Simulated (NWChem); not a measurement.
System: CH8AlAs; SMILES of its parts [AsH3].[CH3][AlH2]

Here is an NWChem input.

```
start job
memory heap 200 mb stack 900 mb global 1100 mb
geometry units angstroms
  Al    -0.733672     1.466544    -0.008265
  H     -1.624984     1.587941     1.332597
  H     -1.514605     1.211132    -1.398378
  C      1.088631     2.249128    -0.042973
  H      1.011241     3.348048    -0.197505
  H      1.714417     1.856969    -0.871861
  H      1.643221     2.102473     0.907515
  As    -0.179183    -1.102343     0.368239
  H      0.558100    -1.588994     1.613757
  H      0.648997    -1.898957    -0.637440
  H     -1.336143    -2.091944     0.457622
end
basis spherical
  * library 6-31g*
end
dft
  xc hfexch
  iterations 150
end
driver
  maxiter 120
end
task dft optimize
task dft freq
```

Excerpt of the output:

```
             Northwest Computational Chemistry Package (NWChem) 7.3.0
             --------------------------------------------------------

 CS  symmetry detected

                             Geometry "geometry" -> ""
                             -------------------------

 Output coordinates in angstroms (scale by  1.889725989 to convert to a.u.)

  No.       Tag          Charge          X              Y              Z
 ---- ---------------- ---------- -------------- -------------- --------------
    1 Al                  13.0000    -0.74111461     1.40767734     0.00000000
    2 H                    1.0000    -1.56811970     1.26534052     1.37952823
    3 H                    1.0000    -1.56811970     1.26534052    -1.37952823
    4 C                    6.0000     1.00015628     2.35762800     0.00000000
    5 H                    1.0000     0.81748853     3.45495521     0.00000000
    6 H                    1.0000     1.61430969     2.13987991    -0.89882144
    7 H                    1.0000     1.61430969     2.13987991     0.89882144
    8 As                  33.0000     0.05828496    -1.12399287     0.00000000
    9 H                    1.0000     0.90010993    -1.69851204     1.13712652
   10 H                    1.0000     0.90010993    -1.69851204    -1.13712652
   11 H                    1.0000    -0.99993971    -2.22218052     0.00000000

 Effective nuclear repulsion energy (a.u.)     232.9879886256

      Symmetry information
      --------------------

 Group name             Cs
 Group number              2
 Group order               2
 No. of unique centers     8

                                Z-matrix (autoz)
                                --------

 Units are Angstrom for bonds and degrees for angles

      Type          Name      I     J     K     L     M      Value
      ----------- --------  ----- ----- ----- ----- ----- ----------
    1 Stretch                  1     2                       1.61471
    2 Stretch                  1     3                       1.61471
    3 Stretch                  1     4                       1.98354
    4 Stretch                  1     8                       2.65488
    5 Stretch                  4     5                       1.11243
    6 Stretch                  4     6                       1.11017
    7 Stretch                  4     7                       1.11017
    8 Stretch                  8     9                       1.52702
    9 Stretch                  8    10                       1.52702
   10 Stretch                  8    11                       1.52508
   11 Bend                     1     4     5               109.16354
   12 Bend                     1     4     6               113.06054
   13 Bend                     1     4     7               113.06054
   14 Bend                     1     8     9               121.65270
   15 Bend                     1     8    10               121.65270
   16 Bend                     1     8    11               118.53767
   17 Bend                     2     1     3               117.37585
   18 Bend                     2     1     4               119.46087
   19 Bend                     2     1     8                94.02306
   20 Bend                     3     1     4               119.46087
   21 Bend                     3     1     8                94.02306
   22 Bend                     4     1     8               101.09066
   23 Bend                     5     4     6               106.51803
   24 Bend                     5     4     7               106.51803
   25 Bend                     6     4     7               108.11855
   26 Bend                     9     8    10                96.26136
   27 Bend                     9     8    11                96.40788
   28 Bend                    10     8    11                96.40788
   29 Torsion                  2     1     4     5         -78.88152
   30 Torsion                  2     1     4     6         162.75352
   31 Torsion                  2     1     4     7          39.48344
   32 Torsion                  2     1     8     9         -60.05727
   33 Torsion                  2     1     8    10         177.90002
   34 Torsion                  2     1     8    11          58.92137
   35 Torsion                  3     1     4     5          78.88152
   36 Torsion                  3     1     4     6         -39.48344
   37 Torsion                  3     1     4     7        -162.75352
   38 Torsion                  3     1     8     9        -177.90002
   39 Torsion                  3     1     8    10          60.05727
   40 Torsion                  3     1     8    11         -58.92137
   41 Torsion                  4     1     8     9          61.02135
   42 Torsion                  4     1     8    10         -61.02135
   43 Torsion                  4     1     8    11         180.00000
   44 Torsion                  5     4     1     8         180.00000
   45 Torsion                  6     4     1     8          61.63504
   46 Torsion                  7     4     1     8         -61.63504

  xc_inp: hfexch multiplicative factor not found.

                           NWChem Geometry Optimization
                           ----------------------------

 maximum gradient threshold         (gmax) =   0.000450
 rms gradient threshold             (grms) =   0.000300
 maximum cartesian step threshold   (xmax) =   0.001800
 rms cartesian step threshold       (xrms) =   0.001200
 fixed trust radius                (trust) =   0.300000
 source of zmatrix                         =   autoz

[...]

      ----------------------
      Optimization converged
      ----------------------

  Step       Energy      Delta E   Gmax     Grms     Xrms     Xmax
  ---- ---------------- -------- -------- -------- -------- --------
@    8   -2518.30056289 -8.6D-08  0.00003  0.00001  0.00024  0.00078
                                     ok       ok       ok       ok

                                Z-matrix (autoz)
                                --------

 Units are Angstrom for bonds and degrees for angles

[...]

 Rotational Constants
 --------------------
 A=   0.342825 cm-1  (  0.493238 K)
 B=   0.060933 cm-1  (  0.087667 K)
 C=   0.054370 cm-1  (  0.078225 K)

 Temperature                      =   298.15K
 frequency scaling parameter      =   1.0000

 Zero-Point correction to Energy  =   48.870 kcal/mol  (  0.077879 au)
 Thermal correction to Energy     =   53.759 kcal/mol  (  0.085671 au)
 Thermal correction to Enthalpy   =   54.351 kcal/mol  (  0.086614 au)

 Total Entropy                    =   87.090 cal/mol-K
   - Translational                =   40.292 cal/mol-K (mol. weight = 121.9657)
   - Rotational                   =   26.742 cal/mol-K (symmetry #  =        1)
   - Vibrational                  =   20.056 cal/mol-K

 Cv (constant volume heat capacity) =   24.875 cal/mol-K
   - Translational                  =    2.979 cal/mol-K
   - Rotational                     =    2.979 cal/mol-K
   - Vibrational                    =   18.916 cal/mol-K

[normal modes left out]

 ----------------------------------------------------------------------------
 Normal Eigenvalue ||           Projected Infra Red Intensities
  Mode   [cm**-1]  || [atomic units] [(debye/angs)**2] [(KM/mol)] [arbitrary]
 ------ ---------- || -------------- ----------------- ---------- -----------
    1       -0.000 ||    0.000383           0.009         0.373       0.054
    2       -0.000 ||    0.000685           0.016         0.668       0.096
    3       -0.000 ||    0.000157           0.004         0.153       0.022
    4        0.000 ||    0.000743           0.017         0.724       0.104
    5        0.000 ||    0.001247           0.029         1.216       0.175
    6        0.000 ||    0.002602           0.060         2.536       0.366
    7       74.221 ||    0.000080           0.002         0.078       0.011
    8       93.745 ||    0.000151           0.003         0.147       0.021
    9      111.445 ||    0.000000           0.000         0.000       0.000
   10      152.926 ||    0.016355           0.377        15.944       2.301
   11      220.541 ||    0.001751           0.040         1.707       0.246
   12      300.617 ||    0.014211           0.328        13.854       1.999
   13      430.114 ||    0.033701           0.778        32.853       4.741
   14      497.657 ||    0.000018           0.000         0.018       0.003
   15      595.940 ||    0.087064           2.009        84.874      12.248
   16      645.007 ||    0.117042           2.700       114.098      16.465
   17      778.863 ||    0.587432          13.553       572.658      82.638
   18      815.815 ||    0.094469           2.179        92.093      13.290
   19      839.205 ||    0.301051           6.945       293.479      42.351
   20     1009.706 ||    0.037032           0.854        36.100       5.209
   21     1115.709 ||    0.016615           0.383        16.197       2.337
   22     1116.227 ||    0.022902           0.528        22.326       3.222
   23     1397.135 ||    0.019222           0.443        18.738       2.704
   24     1607.428 ||    0.000499           0.012         0.487       0.070
   25     1607.465 ||    0.002013           0.046         1.963       0.283
   26     1945.281 ||    0.405964           9.366       395.754      57.110
   27     1961.305 ||    0.194911           4.497       190.009      27.420
   28     2419.855 ||    0.083479           1.926        81.380      11.744
   29     2427.450 ||    0.105353           2.431       102.704      14.821
   30     2431.195 ||    0.103049           2.377       100.457      14.497
   31     3160.541 ||    0.020652           0.476        20.133       2.905
   32     3215.900 ||    0.036105           0.833        35.197       5.079
   33     3230.146 ||    0.038857           0.896        37.880       5.466
 ----------------------------------------------------------------------------
```

Level: Hartree-Fock/6-31G* (spherical d).
